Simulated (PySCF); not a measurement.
Po: ionisation energy

Po [Xe] 4f14 5d10 6s2 6p4 [6p1/2^2 6p3/2^2, M_J = 2] → Po⁺ [Xe] 4f14 5d10 6s2 6p3 [6p1/2^2 6p3/2^1, M_J = 3/2], as a difference of total energies. All numbers are calculated (PySCF 2.14, the two-component X2C-1e Hamiltonian, in x2c-SVPall-2c (7s11p7d2f, 89 functions)). Correlated levels: [Kr] 4d10 4f14 frozen; the 22 highest virtual spinors dropped. "Screened" scales the spin-orbit matrix elements by Boettger's factors to mimic the two-electron term; Breit and QED terms are absent.

```csv
method,ionisation energy (eV),error (eV)
GHF (spin-free),7.113,-1.305
GMP2 (spin-free),7.650,-0.768
GHF (screened spin-orbit),7.493,-0.925
GMP2 (screened spin-orbit),7.927,-0.491
```

Reference: 8.418 eV (measured; NIST Atomic Spectra Database, ionization energies).

The spin-free rows relax to the high-spin LS determinant and lack the spin-orbit shift.

Errors of the correlated levels include the incompleteness of this basis and the frozen core.

The labels give the starting determinants; with spin-orbit coupling the two ends relaxed to ⟨J²⟩ = 6.02, ⟨L²⟩ = 2.97, ⟨S²⟩ = 1.87 and ⟨J²⟩ = 3.77, ⟨L²⟩ = 1.16, ⟨S²⟩ = 2.86.
